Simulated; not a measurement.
Cost and result for the atomization energy of `BC([SiH3])S[SiH3]` (14 atoms, 13 bonds).

Cartesian coordinates in Å:
```
B -2.1388 0.2533 0.6495
C -0.6562 -0.0420 0.4136
Si -0.0293 1.6699 -0.1788
S -0.3094 -1.2380 -0.9203
Si 1.7109 -1.7682 -0.5057
H -2.4588 0.8160 1.6566
H -2.9562 0.0187 -0.1902
H -0.0991 -0.2629 1.3295
H -0.0954 2.6662 0.9232
H -0.8620 2.1300 -1.3170
H 1.3778 1.5100 -0.6147
H 1.8311 -2.2163 0.9080
H 2.6693 -0.6529 -0.7197
H 2.0162 -2.8838 -1.4339
```

Total charge 0; spin multiplicity 1. All single points use the PBE0-D4/def2-TZVP geometry. It is one conformer, not always the lowest. Program: an electronic-structure code. All runs use 4 threads of an Arm Neoverse V1 on a shared host. Times are those of one run each, without the atoms' runs, and a repeat can differ threefold. Electronic energies, without spin–orbit coupling; frozen cores. CCSD(T)/CBS adds CCSD(T) − MP2 in def2-TZVPP to the MP2 limit, and its time is that of the two runs behind it. T1 = 0.013. B3LYP takes the VWN-RPA correlation (the form of Gaussian; ORCA's B3LYP/G).

CCSD(T)/CBS is a level of theory with its own doubt, some kJ/mol a heavy atom from the limit and from the frozen cores, so smaller differences don't rank the functionals.

```tsv
level	functions	wall time	atomization (kcal/mol)	difference from CCSD(T)/CBS	per bond
PBE-D4/def2-TZVPP (with forces)	314	4.5 s	1083.3	2.3	0.2
PBE0-D4/def2-TZVPP	314	6.5 s	1078.5	-2.5	-0.2
r2SCAN-D4/def2-TZVPP (with forces)	314	9 s	1085.6	4.6	0.4
B3LYP-D4/def2-TZVPP (with forces)	314	10 s	1082.7	1.7	0.1
B2PLYP/def2-TZVPP	314	11 s	1066.6	-14.4	-1.1
ωB97X-V/def2-TZVPP	314	15 s	1089.9	8.9	0.7
ωB97M-V/def2-TZVPP (with forces)	314	22 s	1087.1	6.1	0.5
MP2/def2-QZVPP	594	43 s	1073.1	-7.9	-0.6
CCSD(T)/def2-TZVPP	314	17 min	1054.1	-26.9	-2.1
CCSD(T)/CBS(def2)	–	18 min	1081.0	0.0	0.0
```

The D4 term adds +14.9 kcal/mol with B3LYP and +7.9 kcal/mol with PBE0; it sums over pairs of atoms, weighted by their polarisabilities, and B3LYP, whose exchange is more repulsive, gets the larger term. From PBE to PBE0 (25 % exact exchange), in def2-TZVPP and without D4, the atomization energy moves by −3.4 kcal/mol: exact exchange takes away binding that semilocal exchange gives to molecules. In def2-TZVPP, CCSD(T) changes the Hartree–Fock value by +230.1 kcal/mol (the triples alone add +12.3 kcal/mol) and MP2 changes it by +233.2 kcal/mol; breaking electron pairs costs correlation energy, which Hartree–Fock lacks.
